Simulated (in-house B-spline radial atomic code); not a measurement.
Ionisation energies along the 33-electron series, configuration 1s2 2s2 2p6 3s2 3p6 3d10 4s2 4p1/2(2) 4p3/2(1), as differences of self-consistent energies. Dirac energy differences include first-order Breit, QED and recoil terms. NIST's values go from ground level to ground level; the uncertainty of those that are theory runs from under 0.1 % in few-electron ions to several per cent in heavy many-electron ones. Computed with a radial B-spline atomic code at the basis-set limit: Dirac-Hartree-Fock, jj configuration that fills j = l - 1/2 first, finite nuclei.

For ions that NIST doesn't list, the configuration is carried over from the isoelectronic series.

A number in brackets counts the electrons of a j subshell.

```json
{"ion": "Hs75+", "configuration after": "[Ar] 3d10 4s2 4p1/2(2)", "ionisation energy (eV)": "5975.1", "IE/(q+1)² (eV)": "1.0345", "-ε less Coulomb ΔSCF (eV)": "0.49889", "Breit and QED recoil part (eV)": "-7.989", "tabulated value (eV)": "5980", "tabulated kind": "tabulated theory", "computed minus tabulated (eV)": "-5"}
{"ion": "Mt76+", "configuration after": "[Ar] 3d10 4s2 4p1/2(2)", "ionisation energy (eV)": "6126.2", "IE/(q+1)² (eV)": "1.0333", "-ε less Coulomb ΔSCF (eV)": "0.50075", "Breit and QED recoil part (eV)": "-8.28", "tabulated value (eV)": "6130", "tabulated kind": "tabulated theory", "computed minus tabulated (eV)": "-4"}
{"ion": "Ds77+", "configuration after": "[Ar] 3d10 4s2 4p1/2(2)", "ionisation energy (eV)": "?", "IE/(q+1)² (eV)": "?", "-ε less Coulomb ΔSCF (eV)": "?", "Breit and QED recoil part (eV)": "?", "tabulated value (eV)": "?", "tabulated kind": "tabulated theory", "computed minus tabulated (eV)": "?"}
{"ion": "Rg78+", "configuration after": "[Ar] 3d10 4s2 4p1/2(2)", "ionisation energy (eV)": "6434.5", "IE/(q+1)² (eV)": "1.031", "-ε less Coulomb ΔSCF (eV)": "0.50446", "Breit and QED recoil part (eV)": "-8.8839", "tabulated value (eV)": "-", "tabulated kind": "-", "computed minus tabulated (eV)": "-"}
{"ion": "Cn79+", "configuration after": "[Ar] 3d10 4s2 4p1/2(2)", "ionisation energy (eV)": "6591.6", "IE/(q+1)² (eV)": "1.0299", "-ε less Coulomb ΔSCF (eV)": "0.50631", "Breit and QED recoil part (eV)": "-9.197", "tabulated value (eV)": "-", "tabulated kind": "-", "computed minus tabulated (eV)": "-"}
{"ion": "Fl81+", "configuration after": "[Ar] 3d10 4s2 4p1/2(2)", "ionisation energy (eV)": "?", "IE/(q+1)² (eV)": "?", "-ε less Coulomb ΔSCF (eV)": "?", "Breit and QED recoil part (eV)": "?", "tabulated value (eV)": "-", "tabulated kind": "-", "computed minus tabulated (eV)": "-"}
{"ion": "Mc82+", "configuration after": "[Ar] 3d10 4s2 4p1/2(2)", "ionisation energy (eV)": "7075.4", "IE/(q+1)² (eV)": "1.0271", "-ε less Coulomb ΔSCF (eV)": "0.51181", "Breit and QED recoil part (eV)": "-10.18", "tabulated value (eV)": "-", "tabulated kind": "-", "computed minus tabulated (eV)": "-"}
{"ion": "Lv83+", "configuration after": "[Ar] 3d10 4s2 4p1/2(2)", "ionisation energy (eV)": "?", "IE/(q+1)² (eV)": "?", "-ε less Coulomb ΔSCF (eV)": "?", "Breit and QED recoil part (eV)": "?", "tabulated value (eV)": "-", "tabulated kind": "-", "computed minus tabulated (eV)": "-"}
{"ion": "Ts84+", "configuration after": "[Ar] 3d10 4s2 4p1/2(2)", "ionisation energy (eV)": "7408.2", "IE/(q+1)² (eV)": "1.0254", "-ε less Coulomb ΔSCF (eV)": "0.51541", "Breit and QED recoil part (eV)": "-10.873", "tabulated value (eV)": "-", "tabulated kind": "-", "computed minus tabulated (eV)": "-"}
{"ion": "Og85+", "configuration after": "[Ar] 3d10 4s2 4p1/2(2)", "ionisation energy (eV)": "7577.7", "IE/(q+1)² (eV)": "1.0246", "-ε less Coulomb ΔSCF (eV)": "0.51718", "Breit and QED recoil part (eV)": "-11.231", "tabulated value (eV)": "-", "tabulated kind": "-", "computed minus tabulated (eV)": "-"}
```

Question: Fill in the row of Ds77+.

Answer: ionisation energy (eV): 6279.3; IE/(q+1)² (eV): 1.0321; -ε less Coulomb ΔSCF (eV): 0.5026; Breit and QED recoil part (eV): -8.5783; tabulated value (eV): 6280; computed minus tabulated (eV): -1.

Question: Fill in the row of Fl81+.

Answer: ionisation energy (eV): 6912.1; IE/(q+1)² (eV): 1.028; -ε less Coulomb ΔSCF (eV): 0.50999; Breit and QED recoil part (eV): -9.8451.

Question: Fill in the row of Lv83+.

Answer: ionisation energy (eV): 7240.8; IE/(q+1)² (eV): 1.0262; -ε less Coulomb ΔSCF (eV): 0.51362; Breit and QED recoil part (eV): -10.523.

Cost: 20 timed runs behind this needed 0.28 to 0.95 s of wall time each (median 0.44 s), on one thread (processor not recorded).
